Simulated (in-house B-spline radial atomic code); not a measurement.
RPA and G0W0 for At⁷⁺, [Xe] 4f14 5d10, as one setting changes: the share of exact exchange in the PBE hybrid start. A dash marks a level of low quasi-particle weight. Computed with a B-spline radial code for spherical atoms: all electrons, scalar-relativistic (spin-free one-electron X2C), finite nucleus, each spin shell either full or empty, empty states to l = 9 with an (l + 1/2)⁻⁴ tail; G0W0 by contour deformation at full frequency.

Without the two-electron picture change, the correlation of inner shells comes somewhat too large for so heavy an element.

| share of exact exchange in the PBE hybrid start | mean-field level (eV) | G0W0 level (eV) | RPA correlation (Eh) |
| --- | --- | --- | --- |
| 0 | -123.05 | 5d -133.60 | -7.1429 |
| 0.1 | -124.20 | 5d -133.60 | -7.1001 |
| 0.2 | -125.35 | 5d -133.60 | -7.0581 |
| 0.3 | ? | ? | ? |
| 0.4 | -127.66 | 5d -133.58 | -6.9767 |
| 0.5 | -128.82 | 5d -133.56 | -6.9372 |
| 0.6 | -129.99 | 5d -133.55 | -6.8984 |
| 0.7 | ? | ? | ? |
| 0.8 | -132.32 | 5d -133.51 | -6.8229 |
| 0.9 | -133.49 | 5d -133.49 | -6.7862 |
| 1 | -134.66 | 5d -133.47 | -6.7501 |

(1) What belongs in the row for 0.7?

(2) What belongs in the row for 0.3?

(3) At what share of exact exchange does G0W0 leave the highest level unchanged?

Answers

(1) mean-field level (eV): -131.15; G0W0 level (eV): 5d -133.53; RPA correlation (Eh): -6.8603.

(2) mean-field level (eV): -126.51; G0W0 level (eV): 5d -133.59; RPA correlation (Eh): -7.017.

(3) Near 0.90, where the shift changes sign (-1.192 eV at 0.8, +0.001 eV at 0.9).

Timing: 6 timed runs behind this took 7.1 to 20 s of wall time each (median 7.3 s), on one thread (processor not recorded).
